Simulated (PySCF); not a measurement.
Ga(F)(Cl)(vinyl) (C2H3ClFGa), SMILES C=[CH][Ga]([F])[Cl]. Atoms are numbered in the order given.

```xyz
8

Ga    -0.1395    -0.2804     0.2405
F     -0.6275    -1.0991     1.7062
Cl     0.5731     1.7086     0.5511
C     -0.2092    -1.0566    -1.5167
C      0.2129    -0.3340    -2.5628
H     -0.5836    -2.0744    -1.6736
H      0.1974    -0.7294    -3.5862
H      0.5940     0.6874    -2.4422
```
Charge 0, spin multiplicity 1.

The structure is a stationary point at ωB97X-D3(BJ)/def2-SVP. The structure was generated by enumeration; whether it is a known compound was not checked. One conformer was computed; it need not be the lowest.

Level of theory: CAM-B3LYP/def2-TZVP (PySCF).

ESP charges are fitted to the potential on shells at 1.4 to 2.0 van der Waals radii. Atomic charges (e):

| atom | ESP fit | Löwdin | meta-Löwdin | IAO |
|---|---|---|---|---|
| Ga1 | 0.85 | 0.00 | 0.90 | 1.05 |
| F2 | -0.42 | -0.12 | -0.50 | -0.53 |
| Cl3 | -0.28 | 0.20 | -0.29 | -0.32 |
| C4 | -0.33 | -0.32 | -0.33 | -0.45 |
| C5 | -0.32 | -0.17 | -0.17 | -0.23 |
| H6 | 0.17 | 0.15 | 0.14 | 0.17 |
| H7 | 0.20 | 0.13 | 0.13 | 0.16 |
| H8 | 0.15 | 0.13 | 0.13 | 0.16 |
